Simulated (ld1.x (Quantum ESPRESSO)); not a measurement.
## LDA (PZ) TM dataset for terbium (Tb), scalar-relativistic all-electron reference.

| Property | Result |
| --- | --- |
| Element | terbium |
| Generator | ld1.x (Quantum ESPRESSO) 7.5 |
| Type | norm-conserving Troullier–Martins (Kleinman–Bylander form) |
| Functional | LDA (PZ) |
| Relativity | scalar-relativistic |
| Frozen core | [Kr] 4d10 |
| Valence charge | 19 |
| Reference configuration | 4f9 5s2 5p6 5d0 6s1 6p1 |
| Partial waves | 5p (bound): rc 2.60 bohr; 5d (bound, empty): rc 3.35 bohr; 4f (bound): rc 1.25 bohr; 5s (bound): rc 1.95 bohr |
| Local potential | the s channel |
| Core correction | Bessel-smoothed model core inside 0.90 bohr |

Occupied shells without a wave of their own: 6p, 6s. They enter only through the test configuration that unscreens the potential, and ld1.x also counts them in the model core charge.

All-electron outer shells of the reference configuration (LDA (PZ), scalar-relativistic, ld1.x):

```
shell  level (eV)  outermost node (bohr)  outermost maximum (bohr)
   4p     -281.17                   0.28                      0.53
   4d     -148.18                   0.26                      0.55
   5s      -49.07                   0.64                      1.18
   5p      -26.38                   0.69                      1.35
   6s       -4.67                   1.60                      3.36
   4f       -4.65                      –                      0.56
   5d       -2.52                   0.78                      2.09
   6p       -1.85                   1.94                      4.66
```

(1) Does the generator finish with these settings?

Answers

(1) No. ld1.x (Quantum ESPRESSO) 7.5 stopped with "run_pseudo: Errors in PS-KS equation": the pseudo-atom solver did not find the valence states with the expected number of nodes, which is the usual sign of a ghost state. Before that it printed "Warning: n=4, l=3 expected 0 nodes, found 1".

Timing: the calculation behind this lasted 1 s of wall time on one thread (processor not recorded).
